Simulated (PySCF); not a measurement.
C₅H₆N₂.
Atom-mapped SMILES: `[NH2:1][c:2]1[cH:3][cH:4][cH:5][n:6][cH:7]1` (hydrogens: H8, H9 on N1; H10 on C3; H11 on C4; H12 on C5; H13 on C7)

The same species was optimised twice, with GFN2-xTB and with PBE0-D3(BJ)/def2-SVP (PySCF), and the same property calculations (PySCF, gas phase) were run on both structures.

```
  coordinate  GFN2-xTB  PBE0-D3(BJ)/def2-SVP  change
   C2–C7 (Å)     1.400                 1.410  +0.010
   C5–N6 (Å)     1.323                 1.331  +0.008
   C3–C4 (Å)     1.382                 1.389  +0.007
   C4–C5 (Å)     1.387                 1.394  +0.007
   N6–C7 (Å)     1.316                 1.323  +0.007
   C2–C3 (Å)     1.396                 1.403  +0.007
   N1–C2 (Å)     1.375                 1.376  +0.001
C4–C5–N6 (°)     122.8                 122.2    -0.6
N1–C2–C3 (°)     121.6                 122.2    +0.6
C3–C4–C5 (°)     118.7                 119.2    +0.5
C3–C2–C7 (°)     117.0                 116.6    -0.4
C2–C7–N6 (°)     123.8                 124.0    +0.2
C5–N6–C7 (°)     118.6                 118.8    +0.2
N1–C2–C7 (°)     121.3                 121.2    -0.1
C2–C3–C4 (°)     119.1                 119.2    +0.1
```

Rotational constants: A = 5858, B = 2706, C = 1853 MHz (GFN2-xTB) against A = 5814, B = 2673, C = 1833 MHz (PBE0-D3(BJ)/def2-SVP).

On the GFN2-xTB structure: HOMO (eV) -6.21 [PBE0/pcSseg-1]; LUMO (eV) -0.50 [PBE0/pcSseg-1]; dipole (D) 3.45 [PBE0/pcSseg-1]; GIAO shielding of N1 (ppm) 197.8 [PBE0/pcSseg-1]; GIAO shielding of C2 (ppm) 39.9 [PBE0/pcSseg-1]; GIAO shielding of C3 (ppm) 64.1 [PBE0/pcSseg-1]; GIAO shielding of C4 (ppm) 58.4 [PBE0/pcSseg-1]; GIAO shielding of C5 (ppm) 42.8 [PBE0/pcSseg-1]; GIAO shielding of N6 (ppm) -96.1 [PBE0/pcSseg-1]; GIAO shielding of C7 (ppm) 47.3 [PBE0/pcSseg-1].

Question: What do these properties become on the PBE0-D3(BJ)/def2-SVP structure?

Answer: 
| property | level | on GFN2-xTB | on PBE0-D3(BJ)/def2-SVP | change |
| --- | --- | --- | --- | --- |
| HOMO (eV) | PBE0/pcSseg-1 | -6.21 | -6.23 | -0.02 |
| LUMO (eV) | PBE0/pcSseg-1 | -0.50 | -0.55 | -0.05 |
| dipole (D) | PBE0/pcSseg-1 | 3.45 | 3.46 | +0.01 |
| energy, GFN2-xTB geometry as zero (kcal/mol) | PBE0/pcSseg-1 | 0.0 | -0.2 | -0.2 |
| GIAO shielding of N1 (ppm) | PBE0/pcSseg-1 | 197.8 | 196.2 | -1.6 |
| GIAO shielding of C2 (ppm) | PBE0/pcSseg-1 | 39.9 | 38.2 | -1.7 |
| GIAO shielding of C3 (ppm) | PBE0/pcSseg-1 | 64.1 | 62.4 | -1.7 |
| GIAO shielding of C4 (ppm) | PBE0/pcSseg-1 | 58.4 | 55.8 | -2.6 |
| GIAO shielding of C5 (ppm) | PBE0/pcSseg-1 | 42.8 | 40.6 | -2.2 |
| GIAO shielding of N6 (ppm) | PBE0/pcSseg-1 | -96.1 | -100.5 | -4.4 |
| GIAO shielding of C7 (ppm) | PBE0/pcSseg-1 | 47.3 | 44.8 | -2.5 |

The heavy atoms differ by 0.011 Å rms after alignment (one structure mirrored). Among bonds between heavy atoms C2–C7 changes most (+0.010 Å). Changes are differences of the printed values. Neither structure is proved a minimum here.

The values belong to the conformer `[NH2:1][c:2]1[cH:3][cH:4][cH:5][n:6][cH:7]1`: H–N1–C2–C3 162°, H–N1–C2–C3 23°.

Wall-clock times with 13 atoms in the input: PBE0/pcSseg-1 NMR shielding (2 runs), 15 to 16 s each; PBE0-D3(BJ)/def2-SVP geometry optimisation, 63 s. They ran on one thread (processor not recorded). This isn't a like-for-like benchmark.
